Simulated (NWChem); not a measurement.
System: CH7AlO2; SMILES of its parts CO.[OH][AlH2]

NWChem input:

```
start job
memory heap 200 mb stack 900 mb global 1100 mb
geometry units angstroms
  Al    -0.966954    -0.058151    -0.338481
  H     -1.817441    -0.663413     0.806001
  H     -0.964866    -0.802635    -1.715623
  O     -0.758671     1.577720    -0.321355
  H     -0.716400     2.522132    -0.344185
  C      1.881880    -0.689945     0.921708
  O      0.741683    -0.803694     0.088640
  H      1.886838    -1.467120     1.688816
  H      1.819079     0.283912     1.400868
  H      2.799678    -0.745507     0.332001
  H      0.722525    -1.635664    -0.396248
end
basis spherical
  * library 6-31g*
end
dft
  xc hfexch
  iterations 150
end
driver
  maxiter 150
  loose
end
task dft optimize
```

NWChem printed, in part:

```
             Northwest Computational Chemistry Package (NWChem) 7.3.0
             --------------------------------------------------------

 C1  symmetry detected

                             Geometry "geometry" -> ""
                             -------------------------

 Output coordinates in angstroms (scale by  1.889725989 to convert to a.u.)

  No.       Tag          Charge          X              Y              Z
 ---- ---------------- ---------- -------------- -------------- --------------
    1 Al                  13.0000    -0.58099347    -0.91270391    -0.08260706
    2 H                    1.0000    -1.20505088    -0.90346896    -1.50034341
    3 H                    1.0000    -1.55552816    -0.97274767     1.14109950
    4 O                    8.0000     0.91699957    -1.58689045     0.06312695
    5 H                    1.0000     1.73816753    -2.04851518     0.14563674
    6 C                    6.0000     0.48937744     2.08004053    -0.11230462
    7 O                    8.0000    -0.33338092     0.96508520     0.18254044
    8 H                    1.0000     0.01593917     2.73387335    -0.84772226
    9 H                    1.0000     1.41130766     1.68256279    -0.52942792
   10 H                    1.0000     0.71568252     2.64518069     0.79466685
   11 H                    1.0000    -1.17281663     1.22246465     0.57847096

 Effective nuclear repulsion energy (a.u.)     175.3373651887

                                Z-matrix (autoz)
                                --------

 Units are Angstrom for bonds and degrees for angles

      Type          Name      I     J     K     L     M      Value
      ----------- --------  ----- ----- ----- ----- ----- ----------
    1 Stretch                  1     2                       1.54903
    2 Stretch                  1     3                       1.56550
    3 Stretch                  1     4                       1.64917
    4 Stretch                  1     7                       1.91251
    5 Stretch                  4     5                       0.94563
    6 Stretch                  6     7                       1.41668
    7 Stretch                  6     8                       1.09201
    8 Stretch                  6     9                       1.08717
    9 Stretch                  6    10                       1.09233
   10 Stretch                  7    11                       0.96315
   11 Bend                     1     7     6               144.99145
   12 Bend                     1     7    11               101.91888
   13 Bend                     2     1     3               117.70095
   14 Bend                     2     1     4               116.69585
   15 Bend                     2     1     7                99.97351
   16 Bend                     3     1     4               118.73051
   17 Bend                     3     1     7                90.56634
   18 Bend                     4     1     7               105.75528
   19 Bend                     5     1     2               116.33345
   20 Bend                     5     1     3               118.11649
   21 Bend                     5     1     7               107.58640
   22 Bend                     6     7    11               112.42100
   23 Bend                     7     6     8               111.07532
   24 Bend                     7     6     9               106.53530
   25 Bend                     7     6    10               110.77463
   26 Bend                     8     6     9               109.15769
   27 Bend                     8     6    10               109.82950
   28 Bend                     9     6    10               109.39251
   29 Torsion                  1     7     6     8         105.58710
   30 Torsion                  1     7     6     9         -13.18177
   31 Torsion                  1     7     6    10        -132.06802
   32 Torsion                  1     2     4     5         170.49112
   33 Torsion                  2     1     7     6         -79.49059
   34 Torsion                  2     1     7    11          89.27176
   35 Torsion                  1     3     4     5        -170.80847
   36 Torsion                  3     1     7     6         162.23136
   37 Torsion                  3     1     7    11         -29.00629
   38 Torsion                  4     1     7     6          42.08119
   39 Torsion                  4     1     7    11        -149.15646
   40 Torsion                  1     7     4     5        -178.58214
   41 Torsion                  8     6     7    11         -62.50903
   42 Torsion                  9     6     7    11         178.72210
   43 Torsion                 10     6     7    11          59.83585

  xc_inp: hfexch multiplicative factor not found.

                           NWChem Geometry Optimization
                           ----------------------------

 maximum gradient threshold         (gmax) =   0.004500
 rms gradient threshold             (grms) =   0.003000
 maximum cartesian step threshold   (xmax) =   0.018000
 rms cartesian step threshold       (xrms) =   0.012000
 fixed trust radius                (trust) =   0.300000
 source of zmatrix                         =   autoz

          -------------------
          Energy Minimization
          -------------------

 Using diagonal initial Hessian
 Scaling for Hessian diagonals: bonds = 1.00  angles = 0.25  torsions = 0.10

          --------
          Step   0

                                 NWChem DFT Module
                                 -----------------

 Summary of "ao basis" -> "ao basis" (spherical)
 ------------------------------------------------------------------------------
       Tag                 Description            Shells   Functions and Types
 ---------------- ------------------------------  ------  ---------------------
 Al                          6-31g*                  8       18   4s3p1d
 H                           6-31g*                  2        2   2s
 O                           6-31g*                  6       14   3s2p1d
 C                           6-31g*                  6       14   3s2p1d

[...]

      ----------------------
      Optimization converged
      ----------------------

  Step       Energy      Delta E   Gmax     Grms     Xrms     Xmax
  ---- ---------------- -------- -------- -------- -------- --------
@   20    -433.60868893 -4.6D-06  0.00020  0.00005  0.00248  0.00697
                                     ok       ok       ok       ok

                                Z-matrix (autoz)
                                --------

 Units are Angstrom for bonds and degrees for angles

      Type          Name      I     J     K     L     M      Value     Gradient
      ----------- --------  ----- ----- ----- ----- ----- ---------- ----------
    1 Stretch                  1     2                       1.60133   -0.00003
    2 Stretch                  1     3                       1.59594    0.00008
    3 Stretch                  1     4                       1.73186   -0.00004
    4 Stretch                  1     7                       1.99603    0.00002
    5 Stretch                  4     5                       0.94451   -0.00010
    6 Stretch                  6     7                       1.42897    0.00020
    7 Stretch                  6     8                       1.08082   -0.00002
    8 Stretch                  6     9                       1.07506   -0.00005
    9 Stretch                  6    10                       1.08050   -0.00002
   10 Stretch                  7    11                       0.94900   -0.00003
   11 Bend                     1     7     6               127.49826   -0.00002
   12 Bend                     1     7    11               119.18846   -0.00001
   13 Bend                     2     1     3               117.97551   -0.00001
   14 Bend                     2     1     4               115.16406    0.00002
   15 Bend                     2     1     7               104.47075    0.00004
   16 Bend                     3     1     4               119.27096   -0.00004
   17 Bend                     3     1     7                97.06309    0.00001
   18 Bend                     4     1     7                96.27051   -0.00001
   19 Bend                     5     1     2                95.59993    0.00003
   20 Bend                     5     1     3               131.24964   -0.00005
   21 Bend                     5     1     7               108.09673   -0.00001
   22 Bend                     6     7    11               113.30885    0.00003
   23 Bend                     7     6     8               109.66730   -0.00003
   24 Bend                     7     6     9               105.91199   -0.00003
   25 Bend                     7     6    10               109.34379   -0.00002
   26 Bend                     8     6     9               111.00880    0.00003
   27 Bend                     8     6    10               110.64700    0.00002
   28 Bend                     9     6    10               110.14273    0.00002
   29 Torsion                  1     7     6     8         105.79235   -0.00005
   30 Torsion                  1     7     6     9         -14.06101   -0.00007
   31 Torsion                  1     7     6    10        -132.71921   -0.00006
   32 Torsion                  1     2     4     5         164.72638    0.00003
   33 Torsion                  2     1     7     6         -91.04445   -0.00002
   34 Torsion                  2     1     7    11          88.13475   -0.00005
   35 Torsion                  1     3     4     5         -68.18961   -0.00002
   36 Torsion                  3     1     7     6         147.61364   -0.00003
   37 Torsion                  3     1     7    11         -33.20717   -0.00006
   38 Torsion                  4     1     7     6          26.99916    0.00001
   39 Torsion                  4     1     7    11        -153.82164   -0.00002
   40 Torsion                  1     7     4     5          89.11334   -0.00002
   41 Torsion                  8     6     7    11         -73.42740   -0.00003
   42 Torsion                  9     6     7    11         166.71925   -0.00004
   43 Torsion                 10     6     7    11          48.06105   -0.00004

                         Geometry "geometry" -> "geometry"
                         ---------------------------------

 Output coordinates in angstroms (scale by  1.889725989 to convert to a.u.)

  No.       Tag          Charge          X              Y              Z
 ---- ---------------- ---------- -------------- -------------- --------------
    1 Al                  13.0000    -0.61140222    -0.90632372     0.01436083
    2 H                    1.0000    -1.17598287    -1.13256850    -1.46696811
    3 H                    1.0000    -1.58908872    -1.19991923     1.24112293
    4 O                    8.0000     1.08893554    -1.17541957     0.20347143
    5 H                    1.0000     1.56206664    -1.66635283    -0.45015611
    6 C                    6.0000     0.55319629     1.94593036    -0.06933753
    7 O                    8.0000    -0.54287037     1.07743569     0.22444624
    8 H                    1.0000     0.34999242     2.49319713    -0.97894392
    9 H                    1.0000     1.41103950     1.30863962    -0.18643720
   10 H                    1.0000     0.70389845     2.62444970     0.75793904
   11 H                    1.0000    -1.31008081     1.53581238     0.54363857

 Effective nuclear repulsion energy (a.u.)     174.7712916994

                Final and change from initial internal coordinates
                --------------------------------------------------

                                Z-matrix (autoz)
                                --------

 Units are Angstrom for bonds and degrees for angles

      Type          Name      I     J     K     L     M      Value       Change
      ----------- --------  ----- ----- ----- ----- ----- ---------- ----------
    1 Stretch                  1     2                       1.60133    0.05230
    2 Stretch                  1     3                       1.59594    0.03044
    3 Stretch                  1     4                       1.73186    0.08269
    4 Stretch                  1     7                       1.99603    0.08352
    5 Stretch                  4     5                       0.94451   -0.00112
    6 Stretch                  6     7                       1.42897    0.01229
    7 Stretch                  6     8                       1.08082   -0.01119
    8 Stretch                  6     9                       1.07506   -0.01211
    9 Stretch                  6    10                       1.08050   -0.01183
   10 Stretch                  7    11                       0.94900   -0.01415
   11 Bend                     1     7     6               127.49826  -17.49319
   12 Bend                     1     7    11               119.18846   17.26959
   13 Bend                     2     1     3               117.97551    0.27456
   14 Bend                     2     1     4               115.16406   -1.53179
   15 Bend                     2     1     7               104.47075    4.49724
   16 Bend                     3     1     4               119.27096    0.54045
   17 Bend                     3     1     7                97.06309    6.49676
   18 Bend                     4     1     7                96.27051   -9.48478
   19 Bend                     5     1     2                95.59993  -20.73352
   20 Bend                     5     1     3               131.24964   13.13315
   21 Bend                     5     1     7               108.09673    0.51033
   22 Bend                     6     7    11               113.30885    0.88785
   23 Bend                     7     6     8               109.66730   -1.40801
   24 Bend                     7     6     9               105.91199   -0.62331
   25 Bend                     7     6    10               109.34379   -1.43084
   26 Bend                     8     6     9               111.00880    1.85111
   27 Bend                     8     6    10               110.64700    0.81749
   28 Bend                     9     6    10               110.14273    0.75022
   29 Torsion                  1     7     6     8         105.79235    0.20525
   30 Torsion                  1     7     6     9         -14.06101   -0.87924
   31 Torsion                  1     7     6    10        -132.71921   -0.65119
   32 Torsion                  1     2     4     5         164.72638   -5.76474
   33 Torsion                  2     1     7     6         -91.04445  -11.55386
   34 Torsion                  2     1     7    11          88.13475   -1.13701
   35 Torsion                  1     3     4     5         -68.18961  102.61885
   36 Torsion                  3     1     7     6         147.61364  -14.61773
   37 Torsion                  3     1     7    11         -33.20717   -4.20087
   38 Torsion                  4     1     7     6          26.99916  -15.08203
   39 Torsion                  4     1     7    11        -153.82164   -4.66518
   40 Torsion                  1     7     4     5          89.11334  -92.30453
   41 Torsion                  8     6     7    11         -73.42740  -10.91837
   42 Torsion                  9     6     7    11         166.71925  -12.00285
   43 Torsion                 10     6     7    11          48.06105  -11.77480

[...]
```

Level: Hartree-Fock/6-31G* (spherical d).
